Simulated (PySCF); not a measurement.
FS, charge -1, singlet, at a GFN2-xTB geometry (a state made from the parent by changing its charge); M062X/6-31G*, TDA in PySCF.

This input is right and runs as meant.

PySCF was given this input:
```python
from pyscf import gto, scf, dft, tdscf

mol = gto.M(
    atom='''
F    -0.000000   -0.000000   -1.116780
S     0.000000    0.000000    0.628189
''',
    basis='6-31g*',
    charge=-1,
    spin=0,
    verbose=4,
)

mf = dft.RKS(mol)
mf.xc = 'm062x'
mf.kernel()
td = mf.TDA()
td.nstates = 5
td.kernel()
td.analyze()
```

It converges to -497.93734 Eh.

Edit:
```diff
 mf.xc = 'm062x'
+mf.max_cycle = 2
 mf.kernel()
```

Q: What does the program do after this edit?

A: The response ran on an unconverged SCF. The run doesn't converge: `WARN: Ground state SCF is not converged`.

Edit:
```diff
 td = mf.TDA()
-td.nstates = 5
+td.nstate = 5
 td.kernel()
```

Q: What does the program do after this edit?

A: td.nstate is no attribute, so the default of three states ran. The run ends without an error and gives excitation energies of 3.27, 3.27, 8.36 eV, where the correct input gives 3.27, 3.27, 8.36, 8.36, 11.56 eV.

Edit:
```diff
 td.nstates = 5
+td.max_cycle = 1
 td.kernel()
```

Q: Predict the outcome of the edited job.

A: td.max_cycle is too small. The run doesn't converge: `TD-SCF states [0, 1, 2, 3, 4] not converged.`.
